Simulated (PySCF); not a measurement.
**AtF: script and output**

The script input.py:

```python
from pyscf import gto, dft

mol = gto.M(
    atom='At 0 0 0; F 0 0 2.346',
    basis='def2-svp',
    ecp={'At': 'def2-svp'},
    charge=0,
    spin=0,
    symmetry=True,
    verbose=4,
)
mf = dft.RKS(mol, xc='pbe')
mf.kernel()
mf.mulliken_pop()
mf.dip_moment()
print('orbital energies (hartree):', mf.mo_energy[..., max(0, mol.nelec[1]-3):mol.nelec[0]+3].round(4))
```

```bash
$ OMP_NUM_THREADS=1 python input.py
```

The log (some set-up lines removed):

```
PySCF version 2.14.0

[INPUT] Symbol           X                Y                Z      unit          X                Y                Z       unit  Magmom
[INPUT]  1 At     0.000000000000   0.000000000000   0.000000000000 AA    0.000000000000   0.000000000000   0.000000000000 Bohr   0.0
[INPUT]  2 F      0.000000000000   0.000000000000   2.346000000000 AA    0.000000000000   0.000000000000   4.433297488230 Bohr   0.0

nuclear repulsion = 50.7522900498721
point group symmetry = Coov
symmetry origin: [0.         0.         0.42446465]
symmetry axis x: [1. 0. 0.]
symmetry axis y: [0. 1. 0.]
symmetry axis z: [0. 0. 1.]
num. orbitals of irrep A1 = 16
num. orbitals of irrep E1x = 9
num. orbitals of irrep E1y = 9
num. orbitals of irrep E2x = 3
num. orbitals of irrep E2y = 3
number of shells = 16
number of NR pGTOs = 85
number of NR cGTOs = 40
basis = def2-svp
ecp = {'At': 'def2-svp'}

******** <class 'pyscf.dft.rks_symm.SymAdaptedRKS'> ********
method = SymAdaptedRKS
initial guess = minao
damping factor = 0
level_shift factor = 0
DIIS = <class 'pyscf.scf.diis.CDIIS'>
SCF conv_tol = 1e-09
SCF max_cycles = 50
XC functionals = pbe

grids dens level: 3
Freeze 0 electrons in irreps []
    34 free electrons in irreps A1 E1x E1y E2x E2y
Initial guess from minao.
tot grids = 38272
init E= -330.20685249906
HOMO (E1y) = -0.80988078368011  LUMO (E1y) = -0.80988078368011  gap/eV = 0.00000

WARN: E1x HOMO -0.80988078368011 > system LUMO -0.80988078368011

WARN: E1y LUMO -0.80988078368011 < system HOMO -0.80988078368011

cycle= 1 E= -359.947380007952  delta_E= -29.7  |g|= 2.59  |ddm|= 12.6
HOMO (E1y) = 0.0936861006193199  LUMO (E1y) = 0.0936861006193199  gap/eV = 0.00000

WARN: E1x HOMO 0.0936861006193199 > system LUMO 0.0936861006193199

WARN: E1y LUMO 0.0936861006193199 < system HOMO 0.0936861006193199

cycle= 2 E= -359.109724517469  delta_E= 0.838  |g|=  3.7  |ddm|= 8.86
HOMO (E1y) = -0.148965295887986  LUMO (A1) = -0.10914503996025  gap/eV = 1.08356
cycle= 3 E= -361.97556345064  delta_E= -2.87  |g|=  0.6  |ddm|= 4.48
HOMO (E1y) = -0.238288275746919  LUMO (A1) = -0.204950872427684  gap/eV = 0.90716
cycle= 4 E= -361.938519614764  delta_E= 0.037  |g|= 0.783  |ddm|= 1.72
HOMO (E1y) = -0.258971303151416  LUMO (A1) = -0.230218183920833  gap/eV = 0.78241
cycle= 5 E= -362.085531098868  delta_E= -0.147  |g|= 0.37  |ddm|= 0.99
HOMO (E1y) = -0.245755991603604  LUMO (A1) = -0.212238037658825  gap/eV = 0.91207
cycle= 6 E= -362.114371513877  delta_E= -0.0288  |g|= 0.0349  |ddm|= 0.264
HOMO (E1y) = -0.24574121382496  LUMO (A1) = -0.211937374572543  gap/eV = 0.91985
cycle= 7 E= -362.114751819069  delta_E= -0.00038  |g|= 0.00697  |ddm|= 0.0467
HOMO (E1y) = -0.246077810614599  LUMO (A1) = -0.212302724736535  gap/eV = 0.91907
cycle= 8 E= -362.114767925153  delta_E= -1.61e-05  |g|= 0.00279  |ddm|= 0.013
HOMO (E1y) = -0.246113367951815  LUMO (A1) = -0.212327492778954  gap/eV = 0.91936
cycle= 9 E= -362.114770019498  delta_E= -2.09e-06  |g|= 0.000853  |ddm|= 0.00236
HOMO (E1y) = -0.246119030079267  LUMO (A1) = -0.212336238629202  gap/eV = 0.91928
cycle= 10 E= -362.114770190906  delta_E= -1.71e-07  |g|= 0.000174  |ddm|= 0.000586
HOMO (E1y) = -0.246117502364594  LUMO (A1) = -0.21233229683029  gap/eV = 0.91934
cycle= 11 E= -362.114770198646  delta_E= -7.74e-09  |g|= 1.09e-05  |ddm|= 0.000165
HOMO (E1y) = -0.246117555461741  LUMO (A1) = -0.212332641336545  gap/eV = 0.91933
cycle= 12 E= -362.114770198678  delta_E= -3.22e-11  |g|= 2.9e-06  |ddm|= 1.33e-05
HOMO (E1y) = -0.246117557800454  LUMO (A1) = -0.21233240818389  gap/eV = 0.91934
Extra cycle  E= -362.114770198633  delta_E= 4.55e-11  |g|= 1.41e-05  |ddm|= 1.44e-05
converged SCF energy = -362.114770198633
 ** Mulliken pop  **
pop of  0 At 5s           2.85509
pop of  0 At 6s          -0.76189
pop of  0 At 7s           1.42544
pop of  0 At 8s           0.47581
pop of  0 At 5px          1.05086
pop of  0 At 5py          1.05086
pop of  0 At 5pz          1.09742
pop of  0 At 6px          0.97526
pop of  0 At 6py          0.97526
pop of  0 At 6pz          0.91424
pop of  0 At 7px          1.01595
pop of  0 At 7py          1.01595
[28 lines left out]
 ** Mulliken atomic charges  **
charge of    0At =      0.32051
charge of    1F =     -0.32051
Dipole moment(X, Y, Z, Debye):  0.00000,  0.00000, -3.16304
orbital energies (hartree): [-0.302  -0.2461 -0.2461 -0.2123  0.1924  0.2793]
```

In short: E(SCF) = -362.114770 Eh, 12 cycles, μz(SCF) = -3.16 D.

Run time: 1.8 s on 1 thread of Arm Neoverse V1 (shared host), peak memory 0.17 GiB.

Stability towards an unrestricted solution was not tested. The bond length is a typed value, not an optimised one.
